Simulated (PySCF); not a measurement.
C2H4BNO2, SMILES N#CCB(O)O. Heavy atoms are numbered as in [N:1]#[C:2][CH2:3][B:4]([OH:5])[OH:6]. Hydrogens are named by the atom that carries them.

Coordinates come from a B3LYP-D3(BJ)/def2-SVP optimisation. Other conformers were not sampled.

Calculation: r2SCAN/def2-TZVP (PySCF).

ESP charges are fitted to the potential on shells at 1.4 to 2.0 van der Waals radii. Atomic charges (e), one atom of each kind:

```
atom      Löwdin  ESP fit  meta-Löwdin   IAO  Mulliken
--------  ------  -------  -----------  ----  --------
N1          0.04    -0.49        -0.26     ?     -0.08
C2         -0.20     0.40         0.11  0.14     -0.18
C3 (CH2)   -0.18    -0.61        -0.38     ?     -0.20
B4         -0.90     0.74         0.49  0.56      0.33
O5 (OH)     0.21    -0.70        -0.52     ?     -0.42
H on C3     0.19     0.22         0.17  0.20      0.16
H on O5     0.22     0.45         0.37  0.39      0.34
```

Problem. Fill in the missing entries. (The exact figures need the calculation; the answer reports its results.)

Solution. 
- N1, IAO: -0.28
- C3 (CH2), IAO: -0.49
- O5 (OH), IAO: -0.56

Computed Mayer and Wiberg (Löwdin basis) orders of the bonds:
```csv
bond,Mayer,Wiberg
N1–C2,2.99,3.30
C2–C3,0.98,1.32
C3–B4,0.94,1.11
B4–O5,1.36,2.01
B4–O6,1.34,2.01
```
